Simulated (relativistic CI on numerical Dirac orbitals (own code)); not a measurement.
Level scheme of Sg⁵⁰⁺

Calculated at this level of theory: Dirac-Coulomb-Breit CI, separate exchange-only KLI orbitals for each configuration, model QED (radiative potential, 1s self-energy scaled to tabulated hydrogen-like ionisation energies), unscaled Slater integrals (own radial code, finite nucleus).

Configuration list (outside the closed core [Ar] 3d10): 4s2 4p6 4d10 4f10, 4s2 4p6 4d9 4f11, 4s2 4p6 4d8 4f12, 4s2 4p6 4d10 4f9 5s, 4s2 4p5 4d10 4f11, 4s2 4p6 4d10 4f8 5s2, 4s2 4p4 4d10 4f12, 4s 4p6 4d10 4f11, 4s2 4p5 4d9 4f12, 4p6 4d10 4f12, 4s 4p6 4d9 4f12. Levels of other configurations are missing.

The lowest level is 4s2 4p6 4d10 4f10 5I_8, with 51 % of that term; Hund's rules for 4s2 4p6 4d10 4f10 give 5I with J = 8, in agreement.

```csv
No.,Configuration,Term,J,E (cm⁻¹),%,Lifetime (s)
1,4s2 4p6 4d10 4f10,5I,8,0,51,
2,4s2 4p6 4d10 4f10,3G,5,60225,47,
3,4s2 4p6 4d10 4f10,3D,2,68820,29,
4,4s2 4p6 4d10 4f10,3H,6,103075,48,3.09e-02
5,4s2 4p6 4d10 4f10,3F,4,117842,50,3.14e+00
6,4s2 4p6 4d10 4f10,3F,4,125385,37,5.29e-02
7,4s2 4p6 4d10 4f10,1D,2,174423,28,4.87e-03
8,4s2 4p6 4d10 4f10,5I,7,217419,73,2.83e-06
9,4s2 4p6 4d10 4f10,5I,8,250621,38,4.45e-06
10,4s2 4p6 4d10 4f10,3P,0,266147,55,2.34e-01
11,4s2 4p6 4d10 4f10,5F,5,274434,37,4.50e-06
12,4s2 4p6 4d10 4f10,3G,4,276999,38,3.31e-06
13,4s2 4p6 4d10 4f10,5G,6,282882,40,9.15e-06
14,4s2 4p6 4d10 4f10,5F,3,288643,41,5.61e-06
15,4s2 4p6 4d10 4f10,3D,1,288958,53,4.13e-06
16,4s2 4p6 4d10 4f10,3L,9,290396,79,3.36e-05
17,4s2 4p6 4d10 4f10,5S,2,291403,36,4.94e-06
18,4s2 4p6 4d10 4f10,5G,5,310365,48,4.45e-06
19,4s2 4p6 4d10 4f10,3I,7,312987,50,2.44e-05
20,4s2 4p6 4d10 4f10,3M,10,320881,82,8.35e-03
21,4s2 4p6 4d10 4f10,5D,4,324494,31,7.02e-06
22,4s2 4p6 4d10 4f10,3F,3,324585,45,3.96e-06
23,4s2 4p6 4d10 4f10,1I,6,341377,33,2.66e-05
24,4s2 4p6 4d10 4f10,3G,5,347125,29,1.07e-05
25,4s2 4p6 4d10 4f10,5D,3,355782,41,4.81e-06
26,4s2 4p6 4d10 4f10,3H,4,358874,35,1.19e-05
27,4s2 4p6 4d10 4f10,3H,6,359904,27,8.18e-06
28,4s2 4p6 4d10 4f10,1D,2,360684,32,3.03e-05
29,4s2 4p6 4d10 4f10,1L,8,371786,40,2.67e-04
30,4s2 4p6 4d10 4f10,1K,7,391424,36,3.49e-05
31,4s2 4p6 4d10 4f10,5D,1,399454,45,4.34e-06
32,4s2 4p6 4d10 4f10,3F,2,400968,55,8.07e-06
33,4s2 4p6 4d10 4f10,1G,4,404095,32,7.71e-06
34,4s2 4p6 4d10 4f10,3G,3,407557,39,2.81e-05
35,4s2 4p6 4d10 4f10,3H,5,420574,45,8.71e-06
36,4s2 4p6 4d10 4f10,5I,6,460992,62,1.53e-06
37,4s2 4p6 4d10 4f10,3G,4,485028,48,1.45e-05
38,4s2 4p6 4d10 4f10,3I,6,493577,43,5.83e-05
39,4s2 4p6 4d10 4f10,5I,5,494741,35,2.20e-06
40,4s2 4p6 4d10 4f10,3P,0,498263,95,1.80e-05
41,4s2 4p6 4d10 4f10,3F,3,501677,48,7.27e-06
42,4s2 4p6 4d10 4f10,5I,4,505651,28,1.90e-06
43,4s2 4p6 4d10 4f10,3I,7,505686,30,2.43e-06
44,4s2 4p6 4d10 4f10,5F,2,506988,51,2.76e-06
45,4s2 4p6 4d10 4f10,3K,8,507900,38,2.45e-06
```

Energies count from the lowest computed level; lifetimes are radiative, by E1, M1, E2, M2 decay to levels of this space only; some are left blank where a channel outside the calculation adds to the decay or the decay crosses a small, uncertain gap.

The mean weight of the leading LS term, summed over parents, in these 45 levels is 45 %, and that of the leading jj configuration (from the same eigenvectors) 94 %, so jj coupling describes them better and the LS labels are nominal.

At this charge energies of transitions that change n are usually good to better than 1 %, and those within a shell (Δn = 0) to a few per cent.

LS names give the leading component of a level, which can be under half, so a name can repeat, a term be missing and a line seem to break the LS rules.

The calculation behind this took 1.9 s (wall time) on one thread (processor not recorded).
